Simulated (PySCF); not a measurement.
BaF2, charge +1, doublet, at a GFN2-xTB geometry (such geometries of metal compounds can be far from the true shape) (a state made from the parent by changing its charge; the spin is typed, not shown lowest) (core potentials on Ba). Base run: PySCF with DF-HF/def2-TZVP.

Input for PySCF:
```python
from pyscf import gto, scf

mol = gto.Mole()
mol.atom = '''
    Ba    0.24590842    0.26552386    0.24588166
    F    -0.97404066    0.32198531   -1.79572217
    F    -0.55605617   -1.97413376    0.26579181
'''
mol.basis = 'def2-tzvp'
mol.ecp = {'Ba': 'def2-tzvp'}
mol.charge = 1
mol.spin = 1
mol.verbose = 3
mol.build()

mf = scf.UHF(mol)
mf = mf.density_fit(auxbasis='def2-universal-jkfit')
mf.kernel()
mf.analyze()
```

Variants of this job, named by their change:

```tsv
change	ΔE vs base (kcal/mol)	<S^2>	SCF cycles
base	0.000	0.837	20
reference = restricted open-shell	13.38	0.750	15
charge = 1; multiplicity = 4	78.8	3.759	37
charge = 2; multiplicity = 1	496.9	0.000	13
charge = 2; multiplicity = 3; reference = restricted open-shell	289.7	2.000	30
charge = 1; multiplicity = 6	427.1	8.795	29
charge = 3; multiplicity = 2	959.2	1.777	34
charge = 1; multiplicity = 4; reference = restricted open-shell	85.1	3.750	36
charge = 0; multiplicity = 1	-231.9	0.000	9
charge = 2; multiplicity = 3	283.7	2.008	25
```

Open shells are given as the SCF converged; they aren't shown to be the lowest states, and a large step between rows can be another state.

All states are at the same geometry, so the differences are vertical. Another spin state of an ion may lie lower. Anions depend strongly on diffuse functions, and one that lies above the neutral species isn't bound at this level. A row whose <S^2> is well above S(S+1) is a mixture of spin states.
